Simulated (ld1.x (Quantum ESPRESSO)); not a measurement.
# LDA (PZ) PAW dataset for titanium, scalar-relativistic all-electron reference.

titanium, PAW, made with ld1.x (Quantum ESPRESSO) 7.5 (LDA (PZ), scalar-relativistic). Core [Ne] 3s2, reference 3p6 3d2 4s0 4p0 (charge +2). Waves: 4s (bound, empty): rcut 1.65, rcutus 2.10 bohr; 4s channel at -0.9 Ry: rcut 1.65, rcutus 2.10 bohr; 3p (bound): rcut 1.45, rcutus 1.55 bohr; 4p (bound, empty): rcut 1.45, rcutus 1.55 bohr; 3d (bound): rcut 2.00, rcutus 2.30 bohr; 3d channel at -1.05 Ry: rcut 2.00, rcutus 2.30 bohr. Local part: all-electron potential smoothed inside 1.75 bohr (lloc = -1). Core correction: Bessel-smoothed model core inside 1.05 bohr. Augmentation charge: BESSEL, radius 1.25 bohr.

All-electron outer shells of the reference configuration (LDA (PZ), scalar-relativistic, ld1.x):

| shell | level (eV) | outermost node (bohr) | outermost maximum (bohr) |
| --- | --- | --- | --- |
| 3s | -78.26 | 0.40 | 0.87 |
| 3p | -54.76 | 0.37 | 0.90 |
| 3d | -19.93 | – | 0.97 |
| 4s | -16.94 | 1.23 | 2.58 |
| 4p | -12.35 | 1.35 | 2.99 |

Problem. Does the generator finish with these settings?

Solution. Yes, a potential is produced.

Problem. Is the overlap operator S = 1 + Σ q|β⟩⟨β| positive definite (Bessel basis up to 400 Ry)?

Solution. No: its lowest eigenvalue is -0.001, in the s channel, so the generalised eigenproblem breaks down once the basis is large enough.

Its largest configuration-test error is -64 meV (3p6 3d1 4s0 4p0). Test run stopped at test 7 of 9 (negative rho), 5 before it not solved. Not counted: 3p6 3d2.5 4s1.5 4p0 (solver errors, printed error -736 eV); 3p6 3d2 4s2 4p0 (solver errors, printed error -68.1 eV); 3p6 3d1 4s2 4p0 (solver errors, printed error -37.8 eV); 2 more.

The ghost test of this file was not conclusive. Its overlap operator is not positive definite in a basis up to 400 Ry (lowest eigenvalue s -0.0007), so the file is unfit for use: the generalised eigenproblem breaks down once the basis is large enough, and its test numbers describe a broken file.

Timing: the calculation behind this needed 3.3 s on one thread (processor not recorded).
